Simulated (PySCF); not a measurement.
## Spinor energies of Pa⁵⁶⁺ (protactinium, charge +56)

Start: [Ar] 3d10 4s2 4p5; 4p1/2 filled at m_j = +1/2; 4p3/2 filled at m_j = -3/2, -1/2, +1/2, +3/2. Calculated with PySCF 2.14 in an uncontracted even-tempered set (16 s from 9.2 bohr⁻², ratio 2.8; 14 p from 12 bohr⁻², ratio 2.8; 8 d from 21 bohr⁻², ratio 2.8; 4 f from 53 bohr⁻², ratio 3): generalised Hartree-Fock with the X2C-1e Hamiltonian and a Gaussian nucleus; one run each with spin-orbit coupling (SO) screened by Boettger's factors, then bare. This is a chosen level, not necessarily the ground level.

```tsv
spinor shell	electrons	ε, screened SO (eV)	ε, bare SO (eV)	weight of nominal j (bare SO)	rms radius, bare SO (bohr)
1s1/2	2	-116429.2	-116425.3	1.000	0.0155
2s1/2	2	-24422.3	-24421.0	1.000	0.0628
2p1/2	2	-23639.3	-23719.0	1.000	0.0525
2p3/2	4	-20005.8	-19985.5	1.000	0.0621
3s1/2	2	-8450.8	-8450.4	1.000	0.159
3p1/2	2	-8104.8	-8123.5	1.000	0.150
3p3/2	4	-7228.9	-7224.0	1.000	0.168
3d3/2	4	-6702.8	-6716.8	1.000	0.145
3d5/2	6	-6523.2	-6514.7	1.000	0.150
4s1/2	2	-3987.1	-3987.0	1.000	0.332
4p1/2	1	-3847.6	-3853.8	1.000	0.322
4p3/2	4	-3554.7	-3553.0	1.000	0.345
```

```
   quantity   screened SO       bare SO
E (hartree)  -24776.49793  -24780.55988
        M_J           1/2           1/2
       ⟨J²⟩         0.751         0.751
       ⟨L²⟩         2.163         2.174
       ⟨S²⟩         0.912         0.922
```

Each row is a mean over spinors that exchange with the open shell spreads, by up to 9.852 eV (3p1/2).

Breit and QED terms are absent; they matter most for the inner s and p1/2 levels.

Densities and radii are taken from the X2C orbitals without a picture-change correction, which distorts them close to the nucleus.
